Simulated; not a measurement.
Correlation energies from several functionals, in hartree. Species: Rg [Rn] 5f14 6d10 7s1; Ca2+ [Ar]; Re2+ [Xe] 4f14 5d5; Rg [Rn] 5f14 6d10 7s1; Tc [Kr] 4d5 5s2. Method: non-relativistic Kohn-Sham, PBE, spin-polarised, spherical densities, point nucleus; computed with a radial shooting solver on a logarithmic mesh with Libxc functionals. Every spin shell is full or empty, so the densities are truly spherical. Functionals are evaluated on that one density, not self-consistently.

functional	Rg	Ca2+	Re2+	Rg	Tc
PW92	-12.087	-1.5128	-7.5885	-12.087	-3.9374
VWN5	-12.133	-1.5199	-7.6207	-12.133	-3.9554
Chachiyo	-11.967	-1.4869	-7.5005	-11.967	-3.8782
PBEsol	-8.1628	-0.85854	-4.9693	-8.1628	-2.4443
P86	-8.2115	-0.84273	-4.9792	-8.2115	-2.4447
TPSS	-7.3429	-0.74492	-4.4299	-7.3429	-2.1482
SCAN	-7.4014	-0.72439	-4.4751	-7.4014	-2.1605
B95	-9.1889	-0.87940	-5.4948	-9.1889	-2.5959

Run times: 5 timed runs behind this took 0.2 to 0.56 s of wall time each (median 0.43 s), on one thread (processor not recorded).
